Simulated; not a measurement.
`[F][Ti]([F])([F])[Cl]` + `[F][Zn][Br]` → `[F][Ti]([F])([F])[Br]` + `[F][Zn][Cl]`  (redistribution)

Isolated molecules relaxed with PBE0-D4/def2-TZVP; ΔE leaves out vibrations. CCSD(T)/CBS adds triple-zeta CCSD(T) − MP2 to the extrapolated MP2 energy (def2 sets, frozen cores). For Br, Ti outer-core shells are correlated without core-valence functions, which leaves a few kJ/mol of doubt a bond. Scalar relativity is left out up to krypton.

```csv
species,CCSD(T)/CBS(def2) energy (Eh)
`[F][Ti]([F])([F])[Cl]`,-1608.34854
`[F][Zn][Br]`,-4451.58211
`[F][Ti]([F])([F])[Br]`,-3721.88725
`[F][Zn][Cl]`,-2338.03728
```

Work out ΔE.

ΔE = (-3721.88725) + (-2338.03728) − (-1608.34854) − (-4451.58211) = 0.00612 Eh = +16.1 kJ/mol.

Largest T1 diagnostic among the species: 0.024, so the coupled-cluster value is less sure than usual.

Leaving LDA and LC-ωPBE aside and taking each functional with its dispersion term where it has one, the values, not all of them listed here, spread over 3.7 kJ/mol, from B2PLYP to BHLYP-D4. At CCSD(T), def2-SVP lies +9.0 kJ/mol from the extrapolated value and def2-TZVPP −1.2 kJ/mol.

Wall-clock times of runs on species here (3 to 5 atoms): LC-wPBE/def2-TZVPP single point (2 runs), 0.95 to 1.2 s each; CCSD(T)/def2-TZVPP single point (2 runs), 33 s to 3.6 min each. They ran on 4 threads of Arm Neoverse V1 or Arm Neoverse V2 (where recorded). Some hosts were shared, and the program was a development build.
